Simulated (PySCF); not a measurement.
Screening by computed properties: pick the candidate that meets the target.

All species are isolated and taken at one optimised geometry, non-relativistic unless stated. Electronic properties by PySCF.

The conformers computed, where there is a choice (atom-mapped SMILES and torsion angles):
- `[CH3:1][S:2][c:3]1[cH:4][s:5][c:6]([CH2:7][NH2:8])[cH:9]1`: C1–S2–C3–C4 -1°, S5–C6–C7–N8 -84°, H–N8–C7–C6 61°, H–N8–C7–C6 -57°
- `[CH2:1]=[C:2]1[C@@H:3]([O:4][CH2:5][CH3:6])[C@H:7]1[O:8][SiH2:9][F:10]`: C2–C3–O4–C5 -93°, C3–O4–C5–C6 64°, C3–C7–O8–Si9 12°, C7–O8–Si9–F10 170°
- `[CH2:1]=[N:2][c:3]1[cH:4][cH:5][cH:6][cH:7][n+:8]1[CH3:9]`: C1–N2–C3–C4 -67°
- `[CH3:1][CH2:2][CH2:3]/[CH:4]=[N:5]/[CH3:6]`: C1–C2–C3–C4 66°, C2–C3–C4–N5 -125°
- `[F:1][C@@H:2]1[CH2:3][C@H:4]1[CH2:5][O:6][C@@H:7]1[O:8][CH2:9][SiH2:10]1`: C3–C4–C5–O6 -85°, C4–C5–O6–C7 176°, C5–O6–C7–O8 -64°

The conformers of `FC(F)[C@H]1CCC=CO1` and `NC1CCCC1` aren't listed.

Question: Wanted: HOMO–LUMO gap between 7 eV and 7.3 eV (PBE0/pcSseg-1) and HOMO energy below -6.7 eV (PBE0/pcSseg-1), at GFN2-xTB geometries. Which candidate meets both?
A. `NC1CCCC1`
B. `C1([C@H]([C@H]1O[SiH2]F)OCC)=C`
C. `C=Nc1cccc[n+]1C`
D. `CSc1csc(CN)c1`
E. `FC(F)[C@H]1CCC=CO1`
F. `N(=C\CCC)/C`

Answer: F. Computed values:
| species | HOMO–LUMO gap | HOMO energy |
| --- | --- | --- |
| C=Nc1cccc[n+]1C | 5.16 eV | -11.50 eV |
| CSc1csc(CN)c1 | 5.54 eV | -6.00 eV |
| C1([C@H]([C@H]1O[SiH2]F)OCC)=C | 6.73 eV | -7.54 eV |
| N(=C\CCC)/C | 7.21 eV | -6.99 eV |
| FC(F)[C@H]1CCC=CO1 | 7.47 eV | -6.78 eV |
| NC1CCCC1 | 7.82 eV | -6.53 eV |

Question: Wanted: smallest rotational constant above 0.6 GHz (GFN2-xTB) and dipole moment below 2.2 D (PBE0/pcSseg-1), at GFN2-xTB geometries. Which candidate meets both?
A. `F[C@@H]1C[C@H]1CO[C@@H]1OC[SiH2]1`
B. `CCC/C=N/C`
C. `C(O[C@@H]1C(=C)[C@@H]1O[SiH2]F)C`
D. `CSc1csc(CN)c1`

Answer: B. Computed values:
```
                          species  smallest rotational constant  dipole moment
F[C@@H]1C[C@H]1CO[C@@H]1OC[SiH2]1                     0.422 GHz         2.54 D
                    CSc1csc(CN)c1                     0.539 GHz         1.93 D
 C(O[C@@H]1C(=C)[C@@H]1O[SiH2]F)C                     0.673 GHz         5.14 D
                        CCC/C=N/C                     1.560 GHz         1.36 D
```

Timing: 7 timed runs behind this (PBE0/pcSseg-1 NMR shielding; inputs of 17 to 21 atoms) took 14 s to 1.7 min of wall time each (median 33 s), on one thread of various Arm Neoverse and Intel Xeon processors (where recorded). Some hosts were shared with other jobs.
